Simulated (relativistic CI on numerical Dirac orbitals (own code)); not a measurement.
**Rf⁴⁰⁺: sensitivity of the levels to the model**

Base calculation: Dirac-Coulomb-Breit CI, KLI orbitals optimised for each configuration, model QED (radiative potential, 1s self-energy scaled to tabulated hydrogen-like ionisation energies), unscaled Slater integrals.

Configurations in the expansion (outside the closed core [Kr] 4d10): 4f14.5s2.5p2, 4f14.5s.5p3, 4f14.5s2.5p.5d, 4f14.5p4, 4f14.5s2.5d2, 4f14.5s2.5p.5f, 4f14.5s.5p2.5d, 4f14.5s2.5p.5g, 4f14.5s.5p2.5f, 4f14.5s2.5f2, 4f14.5p2.5d2, 4f12.5s2.5p4, 4f14.5p3.5d, 4f14.5s2.5d.5f, 4f14.5s.5p2.5g, 4f13.5s2.5p3, 4f14.5s.5p.5d2, 4f14.5s2.5p.6s, 4f13.5s.5p4, 4f14.5s2.5g2, 4f14.5s2.5d.6s, 4f14.5p2.5f2, 4f14.5s2.5p.6p, 4f14.5s2.5d.5g, 4f14.5p3.5f, 4f14.5s.5p.5d.5f, 4f13.5s.5p3.5d, 4f14.5p3.6s, 4f14.5s2.5f.6s, 4f13.5s2.5p.5d2, 4f14.5s.5p.5d.6s, 4f13.5s2.5p2.5d, 4f14.5s.5p2.6s, 4f14.5s2.5p.6d, 4f14.5p2.5g2, 4f14.5s2.6s2. Levels of other configurations are missing.

The lowest level and the first level of each name with at least 55 % of one term (blank where a level has no safe partner in the second run):

| Level | Base (eV) | Shift (eV) |
| --- | --- | --- |
| 4f14.5s2.5p2 3P_0 | 0.000 | 0.000 |
| 4f14.5s2.5p2 3P_1 | 158.295 | +0.151 |
| 4f14.5s2.5p2 1D_2 | 161.565 | +0.412 |
| 4f14.5s2.5p.5d 3F°_2 | 301.839 | -0.262 |
| 4f14.5s2.5p2 3P_2 | 322.489 | +1.079 |
| 4f14.5s2.5p2 1S_0 | 329.780 | +1.484 |
| 4f14.5s.5p3 3D°_3 | 413.764 | -0.297 |
| 4f14.5s.5p3 3P°_0 | 417.999 | -0.240 |
| 4f14.5s.5p3 1D°_2 | 425.617 | +0.238 |
| 4f14.5s2.5p.5d 3P°_0 | 473.563 | +0.777 |
| 4f14.5s2.5p.5d 3P°_1 | 473.787 | +0.799 |
| 4f14.5s2.5p.5d 3F°_4 | 492.823 | +0.283 |
| 4f14.5s2.5p.5d 3D°_3 | 507.653 | +1.271 |
| 4f14.5s2.5p.5d 1P°_1 | 509.742 | +1.132 |

At this charge energies of transitions that change n are usually good to better than 1 %, and those within a shell (Δn = 0) to a few per cent.

(1) One thing was changed in a second run, which moved the levels as shown. Which?
A. P86 correlation estimate
B. only the first 3 configurations
C. Breit term removed
D. QED terms removed

## Answers

(1) B. Only the first 3 configurations. With fewer configurations the levels that remain lose their mixing partners.

LS names give the leading component of a level, which can be under half, so a name can repeat, a term be missing and a line seem to break the LS rules.

Run times: of two timed runs behind this, the shorter needed 0.18 s of wall time and the longer 4.2 s, on one thread (processor not recorded).
